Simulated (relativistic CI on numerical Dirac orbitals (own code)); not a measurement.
# One change at a time: Fl CVI

Base calculation: Dirac-Coulomb-Breit CI, KLI orbitals optimised for each configuration, QED by a radiative potential, unscaled Slater integrals.

CI space (outside the closed core 1s2): 2s2 2p5, 2s 2p6, 2s2 2p4 3s, 2s2 2p4 3p, 2s2 2p4 3d, 2p6 3s, 2s 2p5 3s, 2p6 3p, 2s2 2p4 4s, 2p6 3d, 2s2 2p4 4p, 2s 2p5 3p, 2s2 2p3 3s2, 2s2 2p4 4d, 2s2 2p4 4f, 2s 2p5 3d, 2s2 2p3 3s 3p, 2s2 2p4 5s, 2s2 2p3 3s 3d, 2s2 2p4 5p, 2s2 2p3 3p2, 2s2 2p4 5d, 2s2 2p4 5f, 2s2 2p4 5g, 2s2 2p3 3p 3d, 2s2 2p3 3d2, 2s 2p4 3s2, 2s 2p5 4s, 2s 2p4 3s 3p, 2s 2p5 4p, 2s 2p5 4d, 2s 2p5 4f, 2s 2p4 3s 3d, 2s 2p4 3p2, 2s 2p4 3p 3d, 2s 2p5 5s. Levels of other configurations are missing.

Variants: (1) Breit term removed. Shifts of the energy above 2s2 2p5 2P°_3/2, in eV, for the lowest level and the first level of each name with at least 55 % of one term (blank where a level changes its place among those of its configuration and J or its character, or is not in the variant):

| Level | Base | Δ(1) |
| --- | --- | --- |
| 2s2 2p5 2P°_3/2 | 0.0 | 0.0 |
| 2s2 2p5 2P°_1/2 | 12221.0 | +132.4 |
| 2s 2p6 2S_1/2 | 13105.9 | +30.4 |
| 2s2 2p4 3s 4P_5/2 | 18957.2 | +61.7 |
| 2s2 2p4 3s 2P_3/2 | 18979.9 | +59.7 |
| 2s2 2p4 3s 2S_1/2 | 19088.9 | +25.6 |
| 2s2 2p4 3p 2P°_1/2 | 19335.3 | -0.1 |
| 2s2 2p4 3p 4D°_7/2 | 22720.4 | +74.5 |
| 2s2 2p4 3d 2D_3/2 | 23097.7 | +38.9 |
| 2s2 2p4 3d 4F_9/2 | 23606.8 | +90.5 |
| 2s2 2p4 3d 2P_1/2 | 23635.3 | +79.8 |
| 2s2 2p4 4s 4P_5/2 | 29279.9 | +78.0 |
| 2s2 2p4 4s 2P_3/2 | 29287.2 | +77.0 |
| 2s2 2p4 4s 2S_1/2 | 29406.9 | +41.7 |
| 2s2 2p4 4p 2P°_1/2 | 29504.9 | +32.3 |
| 2s2 2p4 4p 4D°_7/2 | 30812.1 | +82.0 |
| 2s2 2p4 4d 2D_3/2 | 31031.4 | +46.4 |
| 2s2 2p4 4d 4F_9/2 | 31181.5 | +89.1 |
| 2s2 2p4 4d 2P_1/2 | 31191.7 | +84.9 |
| 2s2 2p4 4f 4D°_1/2 | 31230.8 | +85.6 |
| 2s2 2p4 3s 4P_3/2 | 31239.3 | +179.3 |
| 2s2 2p4 3s 2D_5/2 | 31247.3 | +213.7 |

At this charge energies of transitions that change n are usually good to better than 1 %, and those within a shell (Δn = 0) to a few per cent.

Ionisation energy from the two ground configurations alone: base 40995.7 eV; Breit term removed 41089.4 eV.

LS names give the leading component of a level, which can be under half, so a name can repeat, a term be missing and a line seem to break the LS rules.

Timing: of two timed runs behind this, the shorter took 0.81 s of wall time and the longer 2 s, on one thread (processor not recorded).
